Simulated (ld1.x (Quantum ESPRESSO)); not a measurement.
## Building the ultrasoft potential for Am (PBEsol, scalar-relativistic).

ld1.x (Quantum ESPRESSO) 7.5 was run on this input:

```
&input
   title='Am', zed=95., rel=1, dft='PBESOL', iswitch=3,
   config='[Rn] 5f7 6d0 7s1 7p1',
   nld=4, rlderiv=3.95, eminld=-4.0, emaxld=5.0, deld=0.02
 /
 &inputp
   pseudotype=3, tm=.true., lloc=-1, rcloc=1.65,
   nlcc=.true., new_core_ps=.true., rcore=1.15,
   which_augfun='PSQ', rmatch_augfun=1.10,
   file_pseudopw='Am.UPF', file_wfcaegen='ae.wfc', file_wfcncgen='nc.wfc', file_beta='beta', file_chi='chi', file_wfcusgen='us.wfc'
 /
8
7S  1  0   1.00   0.00  2.80  3.45  0.0
7S  1  0   0.00  -0.05  2.80  3.45  0.0
6P  2  1   6.00   0.00  3.40  3.65  0.0
7P  3  1   1.00   0.00  3.40  3.65  0.0
6D  3  2   0.00   0.00  1.75  2.40  0.0
6D  3  2   0.00   0.35  1.75  2.40  0.0
5F  4  3   7.00   0.00  1.00  1.15  0.0
5F  4  3   0.00   0.25  1.00  1.15  0.0
 &test
   configts(1)='5f7 6p6 6d0 7s1 7p1'
 /
```

Command:

```bash
ld1.x < Am.in > Am.out
```

The program printed (shortened: banner, matrices, multipoles, cross overlaps and the repeated all-electron block are left out):

```
[... start of the log left out ...]
     --------------------- Generating US pseudopotential ---------------------

      Generating local potential from pseudized AE potential:
      Matching radius rcloc =   1.6500

      Local pseudo, rcloc= 1.642 Estimated cut-off energy=     9.30 Ry

      Computing core charge for nlcc:

       r > 1.16 : true rho core
      Core charge pseudized with two Bessel functions
      Integrated core pseudo-charge :  24.01
      Wfc-us  7S rcutus= 3.477  Estimated cut-off energy=    10.26 Ry
      Wfc-us  7S rcutus= 3.477  Estimated cut-off energy=     4.22 Ry
      Wfc-us  6P rcutus= 3.655  Estimated cut-off energy=     6.75 Ry
      Wfc-us  7P rcutus= 3.655  Estimated cut-off energy=    12.59 Ry
      Wfc-us  6D rcutus= 2.390  Estimated cut-off energy=    19.42 Ry
      Wfc-us  6D rcutus= 2.390  Estimated cut-off energy=    20.45 Ry
      Wfc-us  5F rcutus= 1.157  Estimated cut-off energy=   115.47 Ry
      Wfc-us  5F rcutus= 1.157  Estimated cut-off energy=   116.92 Ry

     Q pseudized with Bessel functions
     Expected ecutrho=     496.0601 due to l1=  3   l2=  3

       Warning: n=1, l=0 expected 0 nodes, found 1
       Setting wfc to zero for this iteration
       (This warning will only be printed once per wavefunction)

       Zero norm: self consistency problem; state:  4 (l=  0, j=0.0)

 %%%%%%%%%%%%%%%%%%%%%%%%%%%%%%%%%%%%%%%%%%%%%%%%%%%%%%%%%%%%%%%%%%%%%%%%%%%%%%
     Error in routine chargeps (1):
     negative rho
 %%%%%%%%%%%%%%%%%%%%%%%%%%%%%%%%%%%%%%%%%%%%%%%%%%%%%%%%%%%%%%%%%%%%%%%%%%%%%%

     stopping ...
```

The run stopped because the pseudo-density turned negative during the self-consistent test, most likely because a state had been found with a wrong node count and its wave set to zero before.

The run took about 0.43 s on one core of a shared server CPU.
